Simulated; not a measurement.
Values are calculated unless marked as measured or tabulated.
Species: the bismuth ion Bi+. Configuration: [Xe] 4f14 5d8 6s2 6p4 (not the ground configuration).

Code: a radial shooting solver on a logarithmic mesh with Libxc functionals. Model: Dirac Kohn-Sham, PW91, spin-unpolarised, spherical densities, finite nucleus; open shells fill j = l - 1/2 first; Fermi nuclear charge, rms radius 5.5211 fm.

Energy parts (hartree):
total: -21574.7296
kinetic: 25200.9120
electron-nucleus: -54616.0766
Hartree: 8240.0343
exchange-correlation: -399.5993

Orbitals (lengths in bohr, moments of r in powers of bohr):
orbital,occ.,eigenvalue (hartree),<1/r>,small-component weight
1s1/2,2,-3325.018,103.2,1.00e-01
2s1/2,2,-597.5600,25.57,2.32e-02
2p1/2,2,-574.4624,25.54,2.34e-02
2p3/2,4,-489.2064,20.24,2.05e-02
3s1/2,2,-144.7942,9.375,7.84e-03
3p1/2,2,-134.2885,9.290,7.79e-03
3p3/2,4,-115.1993,7.903,6.95e-03
3d3/2,4,-97.87201,7.804,6.84e-03
3d5/2,6,-93.82415,7.498,6.61e-03
4s1/2,2,-33.79828,3.987,2.71e-03
4p1/2,2,-29.21699,3.879,2.62e-03
4p3/2,4,-24.51085,3.399,2.30e-03
4d3/2,4,-17.03186,3.205,2.09e-03
4d5/2,6,-16.15322,3.097,2.01e-03
5s1/2,2,-6.48468,1.678,7.54e-04
4f5/2,6,-6.44593,2.768,1.65e-03
4f7/2,8,-6.24378,2.727,1.62e-03
5p1/2,2,-4.88261,1.561,6.69e-04
5p3/2,4,-3.95558,1.388,5.69e-04
5d3/2,4,-1.68083,1.128,3.91e-04
5d5/2,4,-1.56060,1.090,3.70e-04
6s1/2,2,-0.95893,0.6458,1.43e-04
6p1/2,2,-0.59078,0.5422,1.01e-04
6p3/2,2,-0.48205,0.4783,8.01e-05
7s1/2,0,-0.19716,0.2425,2.28e-05
6d3/2,0,-0.14114,0.2682,2.39e-05
6d5/2,0,-0.13601,0.2600,2.26e-05

The highest occupied level is 6p3/2 at -13.117 eV. The electron density at the nucleus is 2.97e+06 e/bohr^3. Summed over all electrons, <r^2> = 65.39 bohr^2, which gives a Langevin (diamagnetic) susceptibility term of -51.8 x 10^-6 cm^3/mol. The density falls to 0.001 e/bohr^3 at r = 4.37 bohr.

The run behind this took 0.19 s of wall time on one thread (processor not recorded).
